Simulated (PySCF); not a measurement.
Intended: C₄H₁₀Zn, singlet, geometry from GFN2-xTB (such geometries of metal compounds can be far from the true shape), PySCF with B3LYP/3-21G.

The PySCF input:
```python
from pyscf import gto, scf, dft

mol = gto.M(
    atom='''
Zn   -0.30746635    0.04716029    0.62768990
C     1.31390756   -1.19685824    0.96147938
C     1.90057200   -1.54116347   -0.40799597
H     1.05371279   -2.12216509    1.47556822
H     2.08550385   -0.71498622    1.56321157
H     2.21105267   -0.64433962   -0.94464031
H     1.17887263   -2.07575537   -1.02592346
H     2.77961763   -2.18124983   -0.30053390
C    -1.48661245    1.23677694   -0.58987469
C    -0.76352145    1.35347508   -1.93213218
H    -1,64678273    2.23759983   -0.18841351
H    -2.47552791    0.80937270   -0.75924929
H    -0.62076556    0.37589875   -2.39316623
H     0.21393698    1.82253568   -1.81723591
H    -1.34170370    1.96489878   -2.62917367
''',
    basis='3-21g',
    verbose=4,
)

mf = dft.RKS(mol)
mf.xc = 'b3lyp'
mf.kernel()
mf.analyze()
```

What the program printed (banner, timings and long lists left out):

```
MO #15  energy= -0.734820945217333 occ= 2
MO #16  energy= -0.587554455423952 occ= 2
MO #17  energy= -0.563969622356149 occ= 2
MO #18  energy= -0.427712133188696 occ= 2
MO #19  energy= -0.421114079116348 occ= 2
MO #20  energy= -0.412434182622516 occ= 2
MO #21  energy= -0.406628936581646 occ= 2
MO #22  energy= -0.364448937561073 occ= 2
MO #23  energy= -0.360660757430818 occ= 2
MO #24  energy= -0.352746292100161 occ= 2
MO #25  energy= -0.344508172784499 occ= 2
MO #26  energy= -0.340705230089653 occ= 2
MO #27  energy= -0.339035663867305 occ= 2
MO #28  energy= -0.334919705639394 occ= 2
MO #29  energy= -0.322854500329673 occ= 2
MO #30  energy= -0.270554159128539 occ= 2
MO #31  energy= -0.221314939031972 occ= 2
MO #32  energy= -0.152974720369009 occ= 2
MO #33  energy= -0.1185677237769   occ= 0
MO #34  energy= -0.013166694727226 occ= 0
MO #35  energy= 0.00995073803668278 occ= 0
MO #36  energy= 0.0327265631554985 occ= 0
MO #37  energy= 0.0763758526108695 occ= 0
MO #38  energy= 0.122500399433733  occ= 0
MO #39  energy= 0.136118949075647  occ= 0
MO #40  energy= 0.165549028658898  occ= 0
 ** Mulliken pop on meta-lowdin orthogonal AOs  **
 ** Mulliken pop  **
 ** Mulliken atomic charges  **
charge of    0Zn =      1.07288
charge of    1C =     -0.61129
charge of    2C =     -0.29886
charge of    3H =      0.09063
charge of    4H =      0.09269
charge of    5H =      0.09171
charge of    6H =      0.09204
charge of    7H =      0.09560
charge of    8C =      0.21155
charge of    9C =     -0.30584
charge of   10H =     -1.00000
charge of   11H =      0.08905
charge of   12H =      0.15320
charge of   13H =      0.10514
charge of   14H =      0.12148
Dipole moment(X, Y, Z, Debye): -1.33977, -310662973.89090, -13.37655
```

Problem. Diagnose this run.

Solution. A coordinate of atom 11 has a decimal comma. The run doesn't converge: `SCF not converged.`. Mend: use a decimal point.
```diff
-H    -1,64678273    2.23759983   -0.18841351
+H    -1.64678273    2.23759983   -0.18841351
```
The mended run converges to -1928.16868 Eh.
